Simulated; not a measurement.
A set of 12 reactions (redistribution), with CCSD(T)/CBS values in kJ/mol:

| reaction | ΔE |
| --- | --- |
| `B[SiH](Cl)Br` + `CO[CH2][AlH2]` → `BO[CH2][AlH2]` + `C[SiH](Cl)Br` | -265.4 |
| `C[S][Sn][OH]` + `[F][Al]([Cl])[Cl]` → `C[S][Sn][F]` + `[OH][Al]([Cl])[Cl]` | -0.9 |
| `C[Te][GeH3]` + `BC(C)F` → `B[CH](F)[GeH3]` + `C[Te]C` | 69.4 |
| `[NH2][Hf]([F])([F])[Cl]` + `[F][SbH][SiH3]` → `[NH2][Hf]([F])([F])[F]` + `[SiH3][SbH][Cl]` | -52.6 |
| `NC[SiH2]P` + `OBS` → `NC[SiH2]O` + `PBS` | 22.6 |
| `[F][Al]([F])[SiH3]` + `C[SiH2][GeH2][OH]` → `C[SiH2][Al]([F])[F]` + `[OH][GeH2][SiH3]` | 3.5 |
| `CB(N)N` + `[Cl][Mg][Br]` → `NB(N)Br` + `[CH3][Mg][Cl]` | 129.7 |
| `F[BH][SnH2][SiH3]` + `CC(C)[SiH3]` → `CC([SiH3])BF` + `[CH3][SnH2][SiH3]` | -63.1 |
| `C[S][Zn][S]C` + `[NH2][Ge][SH]` → `C[S][Zn][SH]` + `C[S][Ge][NH2]` | -11.4 |
| `NB(S)[SiH2][SiH3]` + `BS[SiH2]C` → `BS[SiH2][SiH2][SiH3]` + `CB(N)S` | -18.9 |
| `[AlH2][NH][SiH2]Cl` + `B[SiH2]C[SiH3]` → `[AlH2][NH][SiH2][SiH3]` + `B[SiH2]CCl` | 191.6 |
| `BCCBO` + `[SiH3]S` → `OBS` + `BCC[SiH3]` | -12.2 |

Computed with an electronic-structure code on PBE0-D4/def2-TZVP structures; ΔE is electronic, products minus reactants. CBS: MP2 limit from def2 TZ/QZ plus the TZ coupled-cluster correction, frozen cores. This one scheme is used for every species. DFT in def2-TZVPP. B3LYP here is the variant with VWN-RPA as its local correlation; programs differ in this. Elements past krypton have def2 core potentials. For Br, Ge, Hf, Mg, Sb, Sn, Te outer-core shells are correlated without core-valence functions, which leaves a few kJ/mol of doubt a bond. Scalar relativity is left out up to krypton. One conformer a species, not always the lowest. Close contacts that the SMILES don't draw, and that count in the energies: Br···B 2.50 Å in `B[SiH](Cl)Br`; Cl···B 2.22 Å in `B[SiH2]CCl`.

Question: Give the mean, mean absolute and largest difference (level minus CCSD(T)/CBS, kJ/mol) for: PBE0-D4, B3LYP-D4, ωB97M-V, B2PLYP, PBE, PBE0, B3LYP, HF/def2-TZVPP, MP2/def2-TZVPP, SCS-MP2/def2-TZVPP, CCSD/def2-TZVPP, HF/def2-QZVPP, HF/CBS(def2), CCSD/CBS(def2). (An estimate is asked.)

Answer: the program gave:
```csv
level,mean,mean absolute,largest
PBE0-D4,-0.1,5.4,-19.6
B3LYP-D4,0.1,2.6,-6.7
ωB97M-V,0.3,1.5,-5.7
B2PLYP,0.6,1.8,-4.4
PBE,-1.3,8.5,-33.1
PBE0,0.6,5.1,-18.0
B3LYP,1.4,3.5,-8.6
HF/def2-TZVPP,8.6,13.4,44.8
MP2/def2-TZVPP,-1.0,3.2,6.9
SCS-MP2/def2-TZVPP,0.6,2.5,9.4
CCSD/def2-TZVPP,1.4,1.7,6.7
HF/def2-QZVPP,8.9,14.0,46.2
HF/CBS(def2),9.0,14.1,46.3
CCSD/CBS(def2),1.5,2.4,8.8
```

The largest T1 diagnostic in the set is 0.016, for `C[S][Sn][OH]` (customary mark 0.02).

CCSD(T)/CBS is a level of theory with its own doubt, and the functionals carry their triple-zeta basis error, so these figures describe this set and don't rank the functionals.

Wall-clock times of runs on species here (3 to 14 atoms): PBE0-D4/def2-TZVPP single point (47 runs), 0.65 to 11 s each on 2 to 4 threads, plus one NVIDIA H100 GPU for one of the runs; wB97M-V/def2-TZVPP single point (47 runs), 1.9 to 29 s each on 2 to 4 threads, plus one NVIDIA H100 GPU for one of the runs; CCSD(T)/def2-QZVPP single point (4 runs), 16 s to 1.7 min each on 2 to 4 threads, plus one NVIDIA H100 GPU for 2 of the runs; PBE0-D4/def2-TZVP vibrational analysis (38 runs), 8 s to 5.6 min each on 2 to 4 threads, plus one NVIDIA H100 GPU for one of the runs. They ran on various AMD EPYC, Arm Neoverse and Intel Xeon processors (where recorded). Some hosts and some GPUs were shared with other jobs. The program was a development build.
